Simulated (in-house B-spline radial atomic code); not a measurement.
## LDA exchange-only excitations of Cn

Method: LDA exchange-only. Computed with a B-spline radial code for spherical atoms: linear response of the closed shell [Rn] 5f14 6d10 7s2 with the functional's adiabatic kernel; scalar-relativistic (spin-free one-electron X2C), finite nucleus, no spin-orbit coupling, no double excitations, S, P, D and F terms only; shells from n = 5 respond. Only terms of natural parity with L up to 3 were computed.

Spin-orbit coupling is strong here, so these LS terms don't match observed levels.

Command:
```bash
python run_td.py task.json out
```
Settings (radii: box in bohr, nucleus in fm):
```
Z                        112
electrons                112
configuration            [Rn] 5f14 6d10 7s2
hamiltonian              x2c
method                   lda,
box_radius               75
rms_radius               6.07159
intervals                75
```

Cost of the run: 6.5 s on 1 thread of Arm Neoverse N1, with other jobs on the host.

The lowest states, in the order of their Tamm-Dancoff energies; the method's threshold (minus the highest occupied level) is 6.995 eV. Labels give the largest channel, * marks a mixed state, and oscillator strengths are full-response dipole values. Semilocal kernels can invert the small singlet-triplet splittings of Rydberg terms. Energies in eV:

```csv
state,full response,Tamm-Dancoff,oscillator strength
6d → 7p 3P,6.107,6.191,-
6d → 7p 3F,?,?,-
6d → 7p 1F,?,?,-
```

Q: Where does 6d → 7p 3F lie?

A: At 6.416 eV in full response, 6.434 eV in Tamm-Dancoff.

Q: Where does 6d → 7p 1F lie?

A: At 6.680 eV in full response, 6.685 eV in Tamm-Dancoff.

Q: How large is the singlet-triplet splitting of 6d → 7p (F terms) in Tamm-Dancoff?

A: 0.251 eV, from the unrounded values.

Q: What polarisabilities and dispersion coefficient does the method give?

A: Dipole 30.03 bohr³, quadrupole 186.2 bohr⁵, C6 354.3 hartree·bohr⁶ for two such species. Recommended dipole value: 28 ± 2 bohr³ (Schwerdtfeger and Nagle, table of static dipole polarizabilities (2023 update)), which includes relativity and correlation.
